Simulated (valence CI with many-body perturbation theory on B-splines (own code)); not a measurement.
## E1 transitions of Mc CIII

Level of theory: configuration interaction combined with many-body perturbation theory (CI+MBPT): three valence electrons over a frozen Dirac-Fock core [Ne], a basis of 11 s, 11 p, 10 d, 8 f, 5 g, 2 h functions for each j, with the one-electron correlation potential Σ1, the two-electron term Σ2, the three-electron term Σ3, Breit, model QED; selected CI, second order for the rest, scaled by the run's own slope (own B-spline code, finite nucleus).

No measured spectrum was set against this ion. As an estimate, large intervals hold to a few tenths of a per cent, small ones and those within an open d or f shell to about a per cent. The start configuration was taken from a lighter ion of the sequence.

Lines 101 to 150 of 568 in falling wavelength, among levels below 965.47 Ry, chosen from the strongest by gf and those to the six lowest levels. Wavelengths and rates use the calculated energies. Electric multipoles are in the length gauge with retardation, E1 and E2 with the static RPA response of the core. Weak lines are less certain than strong ones. Lines between different terms over intervals too small for the method are left out, as are lines whose strength nearly cancels. The highest levels of a list are the least certain.

Levels are named by their leading jj configuration (3d3/2^4 stands for four electrons in 3d with j = 3/2), which in mixed levels can hold well under half, so a name can repeat and another be missing. Letters in brackets count levels of one name in rising energy.

```csv
λ vac (nm),Upper,Lower,A (s⁻¹),S (a.u.) with core polarisation,S without
1.231,(3s 3d3/2 3d5/2) J=7/2 [a],(3s 3p3/2 3d3/2) J=5/2 [a],4.03e+12,2.97e-02,2.99e-02
1.231,(3p1/2 3p3/2 3d5/2) J=3/2 [b],(3s 3p3/2 3d3/2) J=1/2 [b],1.68e+12,6.17e-03,6.21e-03
1.229,(3p3/2 3d3/2 3d5/2) J=1/2 [b],(3p3/2^2 3d3/2) J=3/2 [b],4.09e+12,7.50e-03,7.55e-03
1.229,(3s 3p1/2 3d5/2) J=5/2 [b],(3s 3p1/2 3p3/2) J=3/2 [b],2.32e+12,1.28e-02,1.29e-02
1.228,(3p1/2 3d3/2 3d5/2) J=7/2 [a],(3p1/2 3p3/2 3d3/2) J=5/2 [a],2.42e+12,1.77e-02,1.78e-02
1.228,(3d3/2^2 3d5/2) J=3/2,(3p3/2 3d3/2^2) J=3/2 [a],2.03e+12,7.42e-03,7.47e-03
1.228,(3p1/2 3p3/2 3d5/2) J=5/2 [a],(3p1/2 3p3/2^2) J=5/2,1.97e+12,1.08e-02,1.09e-02
1.228,(3s 3d3/2 3d5/2) J=3/2 [b],(3s 3p3/2 3d3/2) J=3/2 [b],1.77e+12,6.46e-03,6.51e-03
1.227,(3p1/2 3d3/2 3d5/2) J=3/2 [a],(3p1/2 3p3/2 3d3/2) J=3/2 [a],2.10e+12,7.65e-03,7.70e-03
1.227,(3s 3p3/2 3d5/2) J=5/2 [b],(3s 3p3/2^2) J=3/2,6.00e+12,3.28e-02,3.31e-02
1.227,(3p1/2 3d3/2 3d5/2) J=1/2,(3p1/2 3p3/2 3d3/2) J=1/2 [a],3.11e+12,5.66e-03,5.71e-03
1.226,(3s 3d5/2^2) J=1/2,(3s 3p3/2 3d5/2) J=3/2 [b],4.67e+12,8.51e-03,8.57e-03
1.225,(3p3/2^2 3d5/2) J=5/2 [b],(3p3/2^3) J=3/2,7.14e+12,3.89e-02,3.92e-02
1.225,(3s 3d5/2^2) J=5/2,(3s 3p3/2 3d5/2) J=3/2 [a],1.12e+12,6.12e-03,6.16e-03
1.225,(3p3/2 3d3/2 3d5/2) J=9/2 [b],(3p3/2^2 3d3/2) J=7/2,6.12e+12,5.56e-02,5.60e-02
1.225,(3s 3p1/2 3d5/2) J=3/2,(3s 3p1/2 3p3/2) J=3/2 [b],6.76e+11,2.45e-03,2.47e-03
1.224,(3s 3d3/2 3d5/2) J=5/2 [a],(3s 3p3/2 3d3/2) J=3/2 [a],3.11e+12,1.69e-02,1.70e-02
1.224,(3p3/2 3d3/2 3d5/2) J=3/2 [b],(3p3/2^2 3d3/2) J=1/2,3.52e+12,1.28e-02,1.29e-02
1.222,(3p1/2 3d3/2 3d5/2) J=5/2 [a],(3p1/2 3p3/2 3d3/2) J=5/2 [a],1.35e+12,7.29e-03,7.34e-03
1.222,(3s^2 3d5/2) J=5/2,(3s^2 3p3/2) J=3/2,3.90e+12,2.10e-02,2.12e-02
1.221,(3p1/2 3d3/2 3d5/2) J=5/2 [b],(3p1/2 3p3/2 3d3/2) J=3/2 [b],1.67e+12,8.98e-03,9.04e-03
1.220,(3p1/2^2 3d5/2) J=5/2,(3p1/2^2 3p3/2) J=3/2,2.36e+12,1.27e-02,1.28e-02
1.220,(3s 3p1/2 3d5/2) J=7/2,(3s 3p1/2 3p3/2) J=5/2,3.41e+12,2.45e-02,2.46e-02
1.219,(3p1/2 3p3/2 3d5/2) J=5/2 [b],(3p1/2 3p3/2^2) J=3/2,5.11e+12,2.74e-02,2.76e-02
1.218,(3s 3p3/2 3d5/2) J=7/2 [a],(3s 3p3/2^2) J=5/2,4.62e+12,3.30e-02,3.32e-02
1.217,(3s 3p3/2 3d5/2) J=3/2 [b],(3s 3p3/2^2) J=1/2,3.05e+12,1.08e-02,1.09e-02
1.217,(3p3/2 3d3/2 3d5/2) J=5/2 [c],(3p3/2^2 3d3/2) J=3/2 [a],2.49e+12,1.33e-02,1.34e-02
1.216,(3s 3d3/2 3d5/2) J=3/2 [a],(3s 3p3/2 3d3/2) J=1/2 [b],1.31e+12,4.66e-03,4.69e-03
1.215,(3s 3p1/2 3d5/2) J=5/2 [a],(3s 3p1/2 3p3/2) J=3/2 [a],3.65e+12,1.94e-02,1.95e-02
1.215,(3p1/2 3d3/2 3d5/2) J=7/2 [b],(3p1/2 3p3/2 3d3/2) J=5/2 [b],2.84e+12,2.01e-02,2.03e-02
1.210,(3p1/2 3d3/2 3d5/2) J=3/2 [b],(3p1/2 3p3/2 3d3/2) J=1/2 [b],2.14e+12,7.48e-03,7.53e-03
1.209,(3p1/2 3p3/2 3d5/2) J=7/2 [b],(3p1/2 3p3/2^2) J=5/2,4.34e+12,3.03e-02,3.06e-02
1.209,(3p1/2 3d5/2^2) J=1/2,(3p1/2 3p3/2 3d5/2) J=3/2 [b],4.82e+12,8.41e-03,8.47e-03
1.207,(3p1/2 3d5/2^2) J=7/2,(3p1/2 3p3/2 3d5/2) J=7/2 [a],1.60e+12,1.11e-02,1.12e-02
1.207,(3p3/2 3d3/2 3d5/2) J=3/2 [b],(3p3/2^2 3d3/2) J=3/2 [a],2.06e+12,7.13e-03,7.18e-03
1.204,(3s 3d3/2 3d5/2) J=3/2 [a],(3s 3p3/2 3d3/2) J=1/2 [a],1.57e+12,5.43e-03,5.47e-03
1.204,(3p1/2 3d5/2^2) J=3/2,(3p1/2 3p3/2 3d5/2) J=3/2 [a],3.74e+12,1.29e-02,1.30e-02
1.204,(3s 3d5/2^2) J=1/2,(3s 3p3/2 3d5/2) J=1/2,2.67e+12,4.60e-03,4.63e-03
1.201,(3p1/2 3d5/2^2) J=9/2,(3p1/2 3p3/2 3d5/2) J=9/2,1.58e+12,1.35e-02,1.36e-02
1.201,(3p1/2 3d5/2^2) J=5/2,(3p1/2 3p3/2 3d5/2) J=5/2 [a],3.77e+12,1.93e-02,1.95e-02
1.197,(3s 3d5/2^2) J=5/2,(3s 3p3/2 3d5/2) J=5/2 [a],4.65e+12,2.36e-02,2.38e-02
1.196,(3s 3p1/2 3d5/2) J=5/2 [b],(3s 3p1/2 3p3/2) J=5/2,6.50e+11,3.30e-03,3.32e-03
1.195,(3s 3d5/2^2) J=3/2,(3s 3p3/2 3d5/2) J=3/2 [a],2.74e+12,9.24e-03,9.31e-03
1.195,(3s 3d3/2 3d5/2) J=9/2,(3s 3p3/2 3d3/2) J=7/2,3.49e+12,2.94e-02,2.96e-02
1.192,(3s 3p1/2 3d5/2) J=3/2,(3s 3p1/2 3p3/2) J=5/2,6.90e+10,2.31e-04,2.33e-04
1.186,(3s 3d5/2^2) J=9/2,(3s 3p3/2 3d5/2) J=9/2,2.05e+12,1.69e-02,1.70e-02
1.176,(3s 3p3/2 3d5/2) J=7/2 [b],(3s 3p3/2^2) J=5/2,1.61e+12,1.03e-02,1.04e-02
1.160,(3s 3p1/2 3d5/2) J=5/2 [b],(3s 3p1/2 3p3/2) J=3/2 [a],4.72e+09,2.18e-05,2.19e-05
1.155,(3s 3p1/2 3d5/2) J=3/2,(3s 3p1/2 3p3/2) J=3/2 [a],2.60e+11,7.92e-04,7.99e-04
0.8032,(3s 3p1/2 4p3/2) J=3/2 [b],(3s 3p1/2 4s) J=1/2 [b],2.47e+13,2.53e-02,2.53e-02
```

Timing: the run behind this took 44 s on one thread of AMD EPYC 9R45 (Zen 5). The host was shared with other jobs.
